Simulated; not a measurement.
Molecule: C4H13NSi, net charge 0, singlet state. SMILES: CC(C)(C)N[SiH3]
Coordinates optimised at B3LYP-D3(BJ)/def2-TZVP:
```xyz
19

C     -1.4149    -0.4930     1.1994
C     -0.8077    -0.0181    -0.1297
C     -1.7946     0.9058    -0.8489
C     -0.4991    -1.2266    -1.0159
N      0.4354     0.7313     0.1087
Si     2.0235     0.1027     0.3213
H     -1.6347     0.3606     1.8442
H     -0.7170    -1.1444     1.7278
H     -2.3443    -1.0440     1.0380
H     -1.3785     1.2406    -1.7997
H     -2.0083     1.7885    -0.2407
H     -2.7407     0.3960    -1.0400
H     -0.0580    -0.9108    -1.9619
H      0.1944    -1.9144    -0.5258
H     -1.4133    -1.7820    -1.2276
H      0.2623     1.6300     0.5346
H      2.5748    -0.4575    -0.9359
H      2.1304    -0.9778     1.3411
H      2.8539     1.2493     0.7579
```

Quantity: atomisation energy (electronic, to ground-state atoms), in kcal/mol. Correlated levels leave the core frozen unless marked. UHF or UKS for open shells. No spin-orbit coupling. No relativistic terms. The coupled-cluster limit lacks core correlation, which all-electron functionals hold. Basis-set limits of correlation are two-point, X^-3; Hartree-Fock from the larger set. [CCSD(T)-MP2]/basis is that difference in the basis named.

```csv
level,program,atomisation energy (kcal/mol),minus last row
HF/6-31G,unnamed code,1175.6,-518.5
HF/cc-pV(Q+d)Z,unnamed code,1266.3,-427.8
r2SCAN-D3(BJ)/def2-TZVPD,unnamed code + dftd3,1689.8,-4.3
B3LYP-D3(BJ)/def2-TZVPD,unnamed code + dftd3,1695.6,1.5
PBE0-D3(BJ)/def2-TZVPD,unnamed code + dftd3,1694.7,0.6
r2SCANh/def2-TZVPD,unnamed code,1680.7,-13.4
r2SCAN0-D4/def2-TZVPD,unnamed code + dftd4,1675.7,-18.4
CAM-B3LYP-D3(BJ)/def2-TZVPD,unnamed code + dftd3,1700.6,6.5
B2GP-PLYP/def2-TZVPD,unnamed code,1665.4,-28.7
B2PLYP-D4/def2-TZVPD,unnamed code + dftd4,1675.2,-18.9
RPA@PBE/cc-pV(T+d)Z,unnamed code,1596.2,-97.9
MP2/STO-3G,unnamed code,1735.4,41.3
CCSD/6-31G,unnamed code,1429.5,-264.6
CCSD(T)/STO-3G,unnamed code,1767.5,73.4
"RI-MP2/CBS(aug-cc-pV(T+d)Z,aug-cc-pV(Q+d)Z)+[CCSD(T)-MP2]/aug-cc-pV(T+d)Z",unnamed code,1694.1,0.0
```
